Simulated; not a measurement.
Rn V, configuration [Xe] 4f14 5d8 6s2 6p2 5f2 (not the ground configuration). Calculated with a radial shooting solver on a logarithmic mesh with Libxc functionals: scalar-relativistic Kohn-Sham, AM05, spin-polarised, spherical densities, point nucleus; open shells are filled with parallel spins first (spin-orbit coupling, left out, can overturn this in heavy ions).

Local quantities along the radius. ELF = 1/(1 + alpha^2) is the electron localisation function; alpha = (tau - tau_W)/tau_unif compares the Pauli kinetic energy density with that of the uniform gas (summed over spins). tau is taken from the large components.

```
   r/bohr * ELF (the largest magnitude, 0.999, reaches the edge; | marks zero)
  0.00145 |                                                      *
 0.001688 |                                                      *
 0.001965 |                                                      *
 0.002287 |                                                      *
 0.002663 |                                                      *
   0.0031 |                                                      *
 0.003609 |                                                      *
 0.004201 |                                                      *
 0.004891 |                                                      *
 0.005694 |                                                      *
 0.006629 |                                                     *
 0.007717 |                                                    *
 0.008984 |                                                   *
  0.01046 |                                                *
  0.01218 |                                          *
  0.01417 |                                  *
   0.0165 |                         *
  0.01921 |                   *
  0.02236 |                 *
  0.02603 |                     *
  0.03031 |                            *
  0.03528 |                                   *
  0.04108 |                                       *
  0.04782 |                                        *
  0.05567 |                                    *
  0.06481 |                           *
  0.07545 |                    *
  0.08783 |                   *
   0.1023 |                          *
    0.119 |                                  *
   0.1386 |                                      *
   0.1613 |                                   *
   0.1878 |                       *
   0.2186 |               *
   0.2545 |                    *
   0.2963 |                                *
    0.345 |                                      *
   0.4016 |                                     *
   0.4675 |                             *
   0.5443 |                   *
   0.6336 |                  *
   0.7376 |                           *
   0.8587 |                                  *
   0.9997 |                                *
    1.164 |                         *
    1.355 |                    *
    1.577 |                     *
    1.836 |                        *
    2.138 |                         *
    2.488 |                   *
    2.897 |         *
    3.373 |  *
    3.926 |*
    4.571 *
    5.321 *
    6.195 *
```

On this mesh the ELF has minima near r = 0.022, 0.088, 0.22, 0.63, 1.4 bohr, which separate the shells, and maxima near 0.048 (0.74), 0.14 (0.71), 0.34 (0.71), 0.86 (0.63), 2.1 (0.47).

Self-consistent cycle (total energy in hartree, residual of the potential): 1: -23501.10734, 3e+01; 2: -23529.61467, 1e+01; 3: -23536.61171, 1e+00; 4: -23536.34155, 9e-01; 5: -23536.41214, 7e-02; 6: -23536.41750, 1e-02; 7: -23536.41758, 2e-03; 8: -23536.41765, 8e-05; 9: -23536.41765, 4e-05; 10: -23536.41765, 2e-05; 11: -23536.41765, 3e-07; 12: -23536.41765, 7e-08; 13: -23536.41765, 5e-08; 14: -23536.41765, 3e-09.

The calculation behind this took 0.43 s on one thread (processor not recorded).
